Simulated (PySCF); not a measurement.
These 3 structures share the formula CH8GeOSi. The calculation used PBE0-D3(BJ)/def2-SVP geometry optimisation, gas phase in PySCF. Energies are electronic, without zero-point or thermal terms, for one conformer each. No frequencies were run at this level. Point groups hold within 0.08 Å.

Task: Order them by energy at this level, lowest first, and give relative energies in kcal/mol.
A. `[CH3:1][O:2][SiH2:3][GeH3:4]` with C1–O2–Si3–Ge4 -179°
B. `[OH:1][SiH2:2][CH2:3][GeH3:4]` with H–O1–Si2–C3 -64°, O1–Si2–C3–Ge4 -38°
C. `[CH3:1][GeH2:2][O:3][SiH3:4]` with C1–Ge2–O3–Si4 -65°

Result: C (0.0), B (7.5), A (21.9).

```
              SMILES       E (Eh)  E rel (kcal/mol)  dipole (D)  point group      A, B, C (MHz)
[CH3][GeH2][O][SiH3]  -2483.73384               0.0        1.75           C1   7563, 1770, 1535
  O[SiH2][CH2][GeH3]  -2483.72181               7.5        1.81           C1   7327, 1582, 1386
      CO[SiH2][GeH3]  -2483.69894              21.9        1.20            –  11932, 1253, 1174
```

Task: As an exercise, what shares would exp(−E/RT) give at 2000 K from these electronic energies alone (no entropy, no degeneracies)?

Result: RT = 3.974 kcal/mol: [CH3][GeH2][O][SiH3] 86.7 %, O[SiH2][CH2][GeH3] 13.0 %, CO[SiH2][GeH3] 0.4 %.

Cost: 3 timed runs behind this (PBE0-D3(BJ)/def2-SVP geometry optimisation; inputs of 12 atoms) took 1.8 to 2.9 min of wall time each, on one thread of various AMD EPYC, Arm Neoverse and Intel Xeon processors. The hosts were shared, so the times are rough.
